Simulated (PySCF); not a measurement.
HSi, charge -1, singlet, at a GFN2-xTB geometry of the parent state (a state made from the parent by changing its charge); PBE/cc-pVDZ in PySCF.

Input for PySCF:
```python
from pyscf import gto, scf, dft

mol = gto.Mole()
mol.atom = '''
    Si   -0.00000000   -0.00000000   -0.10104690
    H     0.00000000    0.00000000    1.41465662
'''
mol.basis = 'cc-pvdz'
mol.charge = -1
mol.verbose = 4
mol.build()

mf = dft.RKS(mol)
mf.xc = 'pbe'
mf.kernel()
```

The log (banner, timings and long lists left out):

```
PySCF version 2.14.0

[INPUT] verbose = 4
[INPUT] num. atoms = 2
[INPUT] num. electrons = 16
[INPUT] charge = -1
[INPUT] spin (= nelec alpha-beta = 2S) = 0
[INPUT] symmetry False subgroup None
[INPUT] Mole.unit = angstrom
[INPUT] Symbol           X                Y                Z      unit          X                Y                Z       unit  Magmom
[...]
nuclear repulsion = 4.88781668388551
number of shells = 8
number of NR pGTOs = 48
number of NR cGTOs = 23
basis = cc-pvdz
ecp = {}

******** <class 'pyscf.dft.rks.RKS'> ********
method = RKS
initial guess = minao
damping factor = 0
level_shift factor = 0
DIIS = <class 'pyscf.scf.diis.CDIIS'>
diis_start_cycle = 1
diis_space = 8
diis_damp = 0
SCF conv_tol = 1e-09
SCF conv_tol_grad = None
SCF max_cycles = 50
direct_scf = True
direct_scf_tol = 1e-13
XC library pyscf.dft.libxc version 7.1.2
    S. Lehtola, C. Steigemann, M. J. T. Oliveira, and M. A. L. Marques,  SoftwareX 7, 1–5 (2018)
XC functionals = pbe
    J. P. Perdew, K. Burke, and M. Ernzerhof,  Phys. Rev. Lett. 77, 3865 (1996)
    J. P. Perdew, K. Burke, and M. Ernzerhof,  Phys. Rev. Lett. 78, 1396 (1997)
    J. P. Perdew, K. Burke, and M. Ernzerhof,  Phys. Rev. Lett. 77, 3865 (1996)
    J. P. Perdew, K. Burke, and M. Ernzerhof,  Phys. Rev. Lett. 78, 1396 (1997)
radial grids:
    Treutler-Ahlrichs [JCP 102, 346 (1995); DOI:10.1063/1.469408] (M4) radial grids

becke partition: Becke, JCP 88, 2547 (1988); DOI:10.1063/1.454033
pruning grids: <function nwchem_prune>
grids dens level: 3
symmetrized grids: False
atomic radii adjust function: <function treutler_atomic_radii_adjust>
small_rho_cutoff = 0
Set gradient conv threshold to 3.16228e-05
Initial guess from minao.
tot grids = 28992
init E= -289.744396027144

WARN: HOMO -0.137110324406374 == LUMO -0.137110324406368

cycle= 1 E= -289.79369100282  delta_E= -0.0493  |g|=  0.2  |ddm|= 1.29
[...]
cycle= 2 E= -289.804991309167  delta_E= -0.0113  |g|= 0.158  |ddm|= 1.96
[...]
cycle= 3 E= -289.817052384559  delta_E= -0.0121  |g|= 0.0499  |ddm|= 1.91
[...]
cycle= 4 E= -289.815256133977  delta_E= 0.0018  |g|= 0.0724  |ddm|= 1.84
[...]
cycle= 5 E= -289.816923675511  delta_E= -0.00167  |g|= 0.0514  |ddm|= 0.0464
[...]
cycle= 6 E= -289.816184963599  delta_E= 0.000739  |g|= 0.0615  |ddm|= 1.84
[...]
cycle= 7 E= -289.816118262529  delta_E= 6.67e-05  |g|= 0.0623  |ddm|= 0.00203
[...]
cycle= 8 E= -289.816604839846  delta_E= -0.000487  |g|= 0.0561  |ddm|= 1.84
[...]
cycle= 9 E= -289.817270174598  delta_E= -0.000665  |g|= 0.0463  |ddm|= 0.0179
[...]
cycle= 10 E= -289.813174907245  delta_E= 0.0041  |g|= 0.0911  |ddm|= 1.84
[...]
cycle= 11 E= -289.81311371024  delta_E= 6.12e-05  |g|= 0.0916  |ddm|= 0.00107
[...]
cycle= 12 E= -289.813926979724  delta_E= -0.000813  |g|= 0.0847  |ddm|= 0.0137
[...]
cycle= 13 E= -289.813060629215  delta_E= 0.000866  |g|= 0.0921  |ddm|= 0.0135
[...]
cycle= 14 E= -289.813672068702  delta_E= -0.000611  |g|= 0.0869  |ddm|= 0.00934
[...]
cycle= 15 E= -289.813471440173  delta_E= 0.000201  |g|= 0.0886  |ddm|= 0.00315
[...]
cycle= 16 E= -289.813442398773  delta_E= 2.9e-05  |g|= 0.0889  |ddm|= 0.00331
[...]
cycle= 17 E= -289.813976294178  delta_E= -0.000534  |g|= 0.0842  |ddm|= 1.83
[...]
cycle= 18 E= -289.813683403649  delta_E= 0.000293  |g|= 0.0868  |ddm|= 0.00473
[...]
cycle= 19 E= -289.815107774026  delta_E= -0.00142  |g|= 0.0734  |ddm|= 0.0269
[...]
cycle= 20 E= -289.816514105082  delta_E= -0.00141  |g|= 0.0573  |ddm|= 0.0486
[...]
cycle= 21 E= -289.813172062581  delta_E= 0.00334  |g|= 0.0912  |ddm|= 1.84
[...]
cycle= 22 E= -289.813943110388  delta_E= -0.000771  |g|= 0.0845  |ddm|= 0.0156
[...]
cycle= 23 E= -289.814965305853  delta_E= -0.00102  |g|= 0.0749  |ddm|= 0.0232
[...]
cycle= 24 E= -289.812699059435  delta_E= 0.00227  |g|= 0.095  |ddm|= 0.0389
[...]
cycle= 25 E= -289.813663822684  delta_E= -0.000965  |g|= 0.087  |ddm|= 0.0168
[...]
cycle= 26 E= -289.81005073907  delta_E= 0.00361  |g|= 0.114  |ddm|= 0.0497
[...]
cycle= 27 E= -289.814452210668  delta_E= -0.0044  |g|= 0.0799  |ddm|= 1.83
[...]
cycle= 28 E= -289.815570112054  delta_E= -0.00112  |g|= 0.0686  |ddm|= 0.037
[...]
cycle= 29 E= -289.814675856386  delta_E= 0.000894  |g|= 0.0778  |ddm|= 0.0441
[...]
cycle= 30 E= -289.81478144463  delta_E= -0.000106  |g|= 0.0767  |ddm|= 1.83
[...]
cycle= 31 E= -289.816128163607  delta_E= -0.00135  |g|= 0.0622  |ddm|= 0.21
[...]
cycle= 32 E= -289.813949872589  delta_E= 0.00218  |g|= 0.0845  |ddm|= 1.84
[...]
cycle= 33 E= -289.815585006762  delta_E= -0.00164  |g|= 0.0684  |ddm|= 0.0672
[...]
cycle= 34 E= -289.815782961778  delta_E= -0.000198  |g|= 0.0662  |ddm|= 1.83
[...]
cycle= 35 E= -289.814986575494  delta_E= 0.000796  |g|= 0.0747  |ddm|= 1.84
[...]
cycle= 36 E= -289.816124807369  delta_E= -0.00114  |g|= 0.0622  |ddm|= 0.0296
[...]
cycle= 37 E= -289.813840207322  delta_E= 0.00228  |g|= 0.0855  |ddm|= 1.83
[...]
cycle= 38 E= -289.802750581491  delta_E= 0.0111  |g|= 0.155  |ddm|= 0.131
[...]
cycle= 39 E= -289.807537223477  delta_E= -0.00479  |g|= 0.129  |ddm|= 0.0545
[...]
cycle= 40 E= -289.811442298074  delta_E= -0.00391  |g|= 0.104  |ddm|= 0.0508
[...]
cycle= 41 E= -289.81431302517  delta_E= -0.00287  |g|= 0.0812  |ddm|= 0.0565
[...]
cycle= 42 E= -289.816644379059  delta_E= -0.00233  |g|= 0.0556  |ddm|= 0.289
[...]
cycle= 43 E= -289.816789655646  delta_E= -0.000145  |g|= 0.0536  |ddm|= 0.344
[...]
cycle= 44 E= -289.813508019637  delta_E= 0.00328  |g|= 0.0883  |ddm|= 1.84
[...]
cycle= 45 E= -289.813534573541  delta_E= -2.66e-05  |g|= 0.0881  |ddm|= 0.000441
[...]
cycle= 46 E= -289.814463722289  delta_E= -0.000929  |g|= 0.0798  |ddm|= 0.0152
[...]
cycle= 47 E= -289.814496546201  delta_E= -3.28e-05  |g|= 0.0795  |ddm|= 0.00783
[...]
cycle= 48 E= -289.813388707454  delta_E= 0.00111  |g|= 0.0893  |ddm|= 0.0206
[...]
cycle= 49 E= -289.816306476608  delta_E= -0.00292  |g|= 0.06  |ddm|= 0.115
[...]
cycle= 50 E= -289.814037134948  delta_E= 0.00227  |g|= 0.0837  |ddm|= 1.83
SCF not converged.
SCF energy = -289.814037134948
```

The run did not converge; its last values are not results.
